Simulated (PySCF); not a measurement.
Heteroatom series: thiophene-heterole dimer. Gas-phase values, no solvent. One relaxed conformer stands for each flexible species; it need not be the lowest. Strings in code marks are SMILES.

These are ωB97X-D3(BJ)/def2-TZVP // PBE0-D3(BJ)/def2-SVP (PySCF) values and carry that method's errors. All candidates: neutral, multiplicity 1. Delta-SCF ions had no search for a lower state. Excitations are Tamm–Dancoff values on a coarser integration grid. The basis has no diffuse functions, so Rydberg states are missing or too high.

```yaml
brightest of the four lowest singlets (TDA): 4.19 eV
vertical electron affinity (Delta-SCF): -0.20 eV
HOMO–LUMO gap: 8.22 eV
```

Question: Which member has these values?
A) `C=C1C=CC=C1c1cccs1` (C–C–C–S torsion 143°)
B) `C1=[CH][GaH][C](c2cccs2)=C1` (Ga–C–C–S torsion 180°)
C) `C1=[CH][GeH2][C](c2cccs2)=C1` (Ge–C–C–S torsion 180°)
D) `C1=CCC(c2cccs2)=C1` (C–C–C–S torsion 0°)

Answer: D, `C1=CCC(c2cccs2)=C1` (C–C–C–S torsion 0°). The others give `C1=[CH][GeH2][C](c2cccs2)=C1` (Ge–C–C–S torsion 180°): 3.93 eV, 0.33 eV, 7.97 eV; `C=C1C=CC=C1c1cccs1` (C–C–C–S torsion 143°): 5.15 eV, 0.52 eV, 7.77 eV; `C1=[CH][GaH][C](c2cccs2)=C1` (Ga–C–C–S torsion 180°): 4.86 eV, 0.82 eV, 7.29 eV
